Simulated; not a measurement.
Reactions of C₂H₆BFS, SMILES `BCSCF`.

Program: an electronic-structure code. Geometries: PBE0-D4/def2-TZVP. ΔE: electronic, gas phase. CBS: MP2 limit from def2 TZ/QZ plus the TZ coupled-cluster correction, frozen cores. This one scheme is used for every species. Double bonds are as drawn, so ΔE can hold a change between cis and trans. Functionals use def2-TZVPP. For Br outer-core shells are correlated without core-valence functions, which leaves a few kJ/mol of doubt a bond. Scalar relativity is left out up to krypton. Each species was taken in one conformer, which may not be the lowest.

```tsv
reaction	CCSD/CBS(def2) (kJ/mol)	ωB97M-V (kJ/mol)
`BCSCF` + `CSS` → `CSSCF` + `BCS`	0	-1
`BCSCF` + `CC(Cl)Br` → `BCC(Cl)Br` + `CSCF`	3	2
`BCSCF` + `O[SiH2]O` → `O[SiH2]OCF` + `BCS`	25	24
`BCSCF` + `C=C[SiH2]N` → `BN[SiH2]C=C` + `CSCF`	-138	-138
`BCSCF` + `CN1C=NC1` → `BC1=NCN1C` + `CSCF`	-13	-12
`BCSCF` + `OB(S)Cl` → `BSB(O)Cl` + `CSCF`	-69	-68
`BCSCF` + `CC(N)O` → `BNC(C)O` + `CSCF`	-148	-150
`BCSCF` + `C/N=C/O` → `BCO/C=N/C` + `FCS`	46	43
`BCSCF` + CH₃OH → `BOC` + `CSCF`	-146	-148
`BCSCF` + `O[SiH3]` → `BCO[SiH3]` + `FCS`	57	54
```

Q: Give the CCSD(T)/CBS values in the same order. (An estimate is asked.)

A: the program gave: -1, 2, 28, -139, -15, -72, -150, 46, -147, 59 kJ/mol.

Largest T1 diagnostic: 0.014, for `BC1=NCN1C`.

Wall-clock times of runs on species here (6 to 14 atoms): PBE0-D4/def2-TZVPP single point (24 runs), 0.9 to 6.5 s each; CCSD(T)/def2-TZVPP single point (24 runs), 5.5 s to 5.8 min each. They ran on 2 to 4 threads of various Arm Neoverse and Intel Xeon processors (where recorded). Some hosts were shared, so the times are rough. The program was a development build.
